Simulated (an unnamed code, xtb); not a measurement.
Zero-point energy: GFN2-xTB against PBE0-D3(BJ) for 6 alkali and alkaline-earth species (kcal/mol; each level at its own relaxed geometries; xtb for GFN2-xTB; the unnamed code for the rest; where no basis is named, def2-TZVP; DFT functionals carry a dispersion term only where D3 is named).

```csv
species,quantity,GFN2-xTB,PBE0-D3(BJ),GFN2-xTB − PBE0-D3(BJ)
"[Li(OH2)4]+, singlet",harmonic zero-point energy,57.50,61.69,-4.19
"F4Li4, three-dimensional, 12 bonds (4 F with 3 neighbours, 4 Li with 3 neighbours) (Td), singlet",harmonic zero-point energy,8.77,10.98,-2.22
"Ca2O2, planar, 4 bonds (2 Ca with 2 neighbours, 2 O with 2 neighbours) (D2h), singlet",harmonic zero-point energy,2.45,3.94,-1.49
"Be2Cl4, planar, 6 bonds (2 Be with 3 neighbours, 2 Cl with 1 neighbour, 2 Cl with 2 neighbours) (D2h), singlet",harmonic zero-point energy,5.84,6.76,-0.92
"Cl2K2, planar, 4 bonds (2 Cl with 2 neighbours, 2 K with 2 neighbours) (D2h), singlet",harmonic zero-point energy,1.04,1.34,-0.30
"F2Na2, planar, 4 bonds (2 F with 2 neighbours, 2 Na with 2 neighbours) (D2h), singlet",harmonic zero-point energy,2.41,2.67,-0.25
```

Over these rows GFN2-xTB lies above PBE0-D3(BJ) in 0 and below it in 6. Mean signed difference -1.56 kcal/mol (median -1.21), mean absolute 1.56 kcal/mol. Range: -4.19 ([Li(OH2)4]+, singlet) to -0.25 (F2Na2, planar, 4 bonds (2 F with 2 neighbours, 2 Na with 2 neighbours) (D2h), singlet); the mean absolute value is 10.7 % of the mean PBE0-D3(BJ) value.

PBE0-D3(BJ) is itself an approximate functional, so these are differences between two approximations. How the rows were picked: each rests on the lowest structure that PBE0-D3(BJ) found for a species, here main-group singlets alone, and only if it has the bonds drawn (isomer and cluster sets apart). 7 such values of this class stand on points that pass the checks (modes over 15 cm⁻¹, clear bonding, no singlet with degenerate open orbitals and, where defined, T1 under 0.022 for singlets or 0.03 for open shells and <S²> within 0.1 of the pure value); species with a large T1 in CCSD(T) are not taken. For 6 of them GFN2-xTB reaches like points (same bonds, angles within 12°, torsions within 30°, angle sums at three-coordinate atoms within 8°) that pass too; the other 1 are left out, so the spread may be understated. All of them are shown. Differences are taken before rounding.

Ca2O2, planar, 4 bonds (2 Ca with 2 neighbours, 2 O with 2 neighbours) (D2h), singlet: The multiplicity was held at 1; other spin states were not compared, and one may lie lower.
